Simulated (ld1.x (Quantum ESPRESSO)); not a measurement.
# Cutoff test, neptunium (Np), TM

- Element: Np (Z = 93)
- Generator: ld1.x (Quantum ESPRESSO) 7.5
- Type: norm-conserving Troullier–Martins (Kleinman–Bylander form)
- Functional: PBE
- Relativity: scalar-relativistic
- Frozen core: [Xe] 4f14 5d10
- Valence charge: 15
- Reference configuration: 5f4 6s2 6p6 6d1 7s0 7p0 (charge +2)
- Partial waves: 6s (bound): rc 1.45 bohr; 6p (bound): rc 2.55 bohr; 6d (bound): rc 3.75 bohr; 5f (bound): rc 1.80 bohr
- Local potential: all-electron potential smoothed inside 1.10 bohr (lloc = -2)
- Core correction: a·sin(br)/r model core inside 0.74 bohr

The pseudo-atom Hamiltonian at the reference potential is diagonalised in spherical Bessel functions j_l(qr) that vanish at 20 bohr, with q² up to the cutoff. All-electron valence levels (Ry): 6s -4.6509, 7s -1.1149, 6p -2.7382, 7p -0.7520, 6d -1.0519, 5f -1.2866.

Q: How do the lowest levels (Ry) of each channel move with the cutoff, and are there ghosts?

A:

| cutoff (Ry) | s #1 | s #2 | s #3 | p #1 | p #2 | p #3 | p #4 | d #1 | f #1 | f #2 | Σ f·Δε (mRy) |
| --- | --- | --- | --- | --- | --- | --- | --- | --- | --- | --- | --- |
| 8 | -4.7248 | -1.6940 | -0.6643 | -2.7269 | -0.7582 | -0.3431 | -0.1792 | -1.0448 | -0.3710 | -0.2006 | 3884.7 |
| 15 | -4.7684 | -3.7434 | -0.9997 | -2.7359 | -0.7734 | -0.3513 | -0.1855 | -1.0519 | -0.4115 | -0.2225 | 3748.7 |
| 25 | -8.5245 | -4.6094 | -1.1130 | -2.7381 | -0.8356 | -0.4497 | -0.2647 | -1.0519 | -0.5205 | -0.2621 | 3147.6 |
| 40 | -11.8831 | -4.6323 | -1.1189 | -2.7382 | -2.5322 | -0.7377 | -0.3345 | -1.0519 | -0.8659 | -0.3055 | 1720.3 |
| 50 | -12.3563 | -4.6460 | -1.1190 | -3.0991 | -2.7382 | -0.7433 | -0.3365 | -1.0519 | -1.1014 | -0.3174 | 750.9 |
| 70 | -12.4515 | -4.6496 | -1.1191 | -3.3239 | -2.7382 | -0.7451 | -0.3372 | -1.0519 | -1.2660 | -0.3232 | 85.2 |
| 100 | -12.4596 | -4.6507 | -1.1194 | -3.3362 | -2.7382 | -0.7452 | -0.3373 | -1.0519 | -1.2865 | -0.3239 | 1.2 |
| 140 | -12.4635 | -4.6509 | -1.1194 | -3.3377 | -2.7382 | -0.7453 | -0.3373 | -1.0519 | -1.2866 | -0.3239 | 0.4 |
| 400 | -12.4636 | -4.6509 | -1.1194 | -3.3379 | -2.7382 | -0.7453 | -0.3373 | -1.0519 | -1.2866 | -0.3239 | 0.0 |

Result: ghost states, extra bound levels that the all-electron valence spectrum of the same l lacks: s at -169.6 eV, p at -45.4 eV (a true bound ghost makes a file unfit for plane-wave use); 10 mRy is reached at 90 Ry and 1 mRy at 110 Ry.

6 of 7 tests not solved or not reliable.

Timing: the run behind this took 5.5 s of wall time on one thread (processor not recorded).
